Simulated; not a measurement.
Basis-set extrapolation for CH₈AlNSi, SMILES `N[CH]([AlH2])[SiH3]` (PBE0-D4/def2-TZVP geometry, frozen core). Multiplicity 1, RHF reference.

```json
{"": "HF", "def2-TZVPP": "-627.847382", "def2-QZVPP": "-627.868466"}
{"": "MP2 correlation", "def2-TZVPP": "-0.603581", "def2-QZVPP": "-0.645313"}
{"": "CCSD(T) correlation", "def2-TZVPP": "-0.681341", "def2-QZVPP": "not run"}
```

Energies in hartree. Use E(X) = E(∞) + A·exp(−7.88·√X) for Hartree–Fock and E(X) = E(∞) + B·X^(−2.97) for correlation, with X = 3 and 4, and add CCSD(T) minus MP2 of the smaller set to the MP2 limit.

**Question.** What is the CCSD(T) energy at the basis-set limit?

**Answer.** HF limit: -627.868466 + (-0.021084) × 0.13774 = -627.87137. MP2 limit: -0.645313 + (-0.041732) × 0.74074 = -0.67623. Higher-order term: -0.681341 − (-0.603581) = -0.07776. Total: -628.62536 hartree, 253.7 kJ/mol below CCSD(T)/def2-TZVPP.

Wall times of runs on this molecule (12 atoms): PBE0-D4/def2-TZVPP single point, 3.2 s; CCSD(T)/def2-TZVPP single point, 1.8 min. They ran on 4 threads of Arm Neoverse V1. The hosts were shared with other jobs. The program was a development build.
